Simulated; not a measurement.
Reaction (substitution at a C–F bond): `N[SiH2]C(F)[SiH3]` + NH₃ → `N[SiH2]C(N)[SiH3]` + H–F

Calculated with an electronic-structure code (gas phase, PBE0-D4/def2-TZVP geometries, no zero-point term in ΔE). CBS: MP2 limit from def2 TZ/QZ plus the TZ coupled-cluster correction, frozen cores. This one scheme is used for every species. Functionals use def2-TZVPP. B3LYP here is the variant with VWN-RPA as its local correlation; programs differ in this. One conformer a species, not always the lowest.

| level | ΔE (kJ/mol) | difference from CCSD(T)/CBS |
| --- | --- | --- |
| PBE-D4 | -18.9 | 8.3 |
| r2SCAN-D4 | -14.7 | 12.5 |
| PBE0-D4 | -23.5 | 3.7 |
| B3LYP-D4 | -13.5 | 13.7 |
| ωB97X-V | -14.9 | 12.3 |
| ωB97M-V | -17.2 | 10.0 |
| B2PLYP | -15.4 | 11.8 |
| PBE | -14.0 | 13.2 |
| r2SCAN | -13.4 | 13.8 |
| PBE0 | -19.3 | 7.9 |
| B3LYP | -5.8 | 21.4 |
| HF/def2-TZVPP | -5.0 | 22.2 |
| MP2/def2-TZVPP | -36.0 | -8.8 |
| SCS-MP2/def2-TZVPP | -26.9 | 0.3 |
| CCSD/def2-TZVPP | -23.8 | 3.4 |
| CCSD(T)/def2-TZVPP | -26.1 | 1.1 |
| HF/def2-QZVPP | -5.1 | 22.1 |
| MP2/def2-QZVPP | -36.7 | -9.5 |
| SCS-MP2/def2-QZVPP | -27.8 | -0.6 |
| HF/CBS(def2) | -5.2 | 22.0 |
| MP2/CBS(def2) | -37.2 | -10.0 |
| CCSD/CBS(def2) | -24.9 | 2.3 |
| CCSD(T)/CBS | -27.2 | 0 |

Largest T1 diagnostic among the species: 0.012.

The D4 term adds −7.8 kJ/mol with B3LYP and −4.2 kJ/mol with PBE0; it sums over pairs of atoms, weighted by their polarisabilities, and B3LYP, whose exchange is more repulsive, gets the larger term. In def2-TZVPP, CCSD(T) changes the Hartree–Fock value by −21.1 kJ/mol (the triples alone add −2.3 kJ/mol) and MP2 changes it by −31.0 kJ/mol.

CCSD(T)/CBS has its own doubt, a few kJ/mol and more with outer-core shells, so smaller differences from it don't rank the levels.

Wall-clock times of runs on species here (2 to 15 atoms): B97M-V/def2-TZVPP single point (2 runs), 0.45 to 1.2 s each on 2 threads; MP2/def2-QZVPP single point (2 runs), 15 to 31 s each on 2 to 4 threads, plus one NVIDIA H100 GPU for one of the runs. They ran on AMD EPYC 7R13 or Arm Neoverse V1 (where recorded). Some hosts and some GPUs were shared, so the times are rough. The program was a development build.
